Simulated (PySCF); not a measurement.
Geometry:
```json
{"atom": "F1", "x (Å)": "-1.684", "y (Å)": "-1.720", "z (Å)": "-0.458"}
{"atom": "C2", "x (Å)": "-1.320", "y (Å)": "-0.448", "z (Å)": "-0.612"}
{"atom": "F3", "x (Å)": "-2.432", "y (Å)": "0.296", "z (Å)": "-0.563"}
{"atom": "F4", "x (Å)": "-0.800", "y (Å)": "-0.308", "z (Å)": "-1.831"}
{"atom": "C5", "x (Å)": "-0.360", "y (Å)": "-0.027", "z (Å)": "0.462"}
{"atom": "C6", "x (Å)": "0.557", "y (Å)": "1.168", "z (Å)": "0.218"}
{"atom": "P7", "x (Å)": "1.425", "y (Å)": "-0.413", "z (Å)": "0.389"}
{"atom": "Se8", "x (Å)": "2.512", "y (Å)": "-1.470", "z (Å)": "-1.024"}
{"atom": "H9", "x (Å)": "-0.819", "y (Å)": "-0.109", "z (Å)": "1.453"}
{"atom": "H10", "x (Å)": "0.639", "y (Å)": "1.930", "z (Å)": "0.999"}
{"atom": "H11", "x (Å)": "0.556", "y (Å)": "1.563", "z (Å)": "-0.804"}
{"atom": "H12", "x (Å)": "1.765", "y (Å)": "-0.491", "z (Å)": "1.761"}
```

Geometry: PBE0-D3(BJ)/def2-SVP; GIAO absolute shieldings from PySCF, gas phase, non-relativistic, averaged over equivalent atoms.

At WP04/pcSseg-1 (187 basis functions, 27 s wall time on 1 thread of an Arm Neoverse V2, shared host):
```
   atoms  σ (ppm)
F1/F3/F4    251.2
      C2     37.5
      C5    145.3
      C6    156.4
      P7    407.0
     Se8   2169.9
     H12    26.14
      H9    29.78
     H10    29.91
     H11    29.97
```

**Question.** Estimate the result of repeating the calculation with PBE0/pcSseg-1.

**Answer.** 
```
   atoms  σ at PBE0/pcSseg-1  change
F1/F3/F4               251.7    +0.5
      C2                54.8   +17.3
      C5               159.1   +13.8
      C6               170.0   +13.6
      P7               448.8   +41.8
     Se8              2412.4  +242.5
     H12               25.49   -0.65
      H9               29.61   -0.17
     H10               29.63   -0.28
     H11               29.76   -0.21
```

The largest change is at Se8 (selenium bonded to P). Cost: 187 basis functions, 29 s wall time on 1 thread of an Arm Neoverse V2, shared host. The order of the carbon signals is the same at both levels.

Relativistic effects, spin–orbit coupling among them, are left out; they matter for Se and for the light atoms bonded to it.
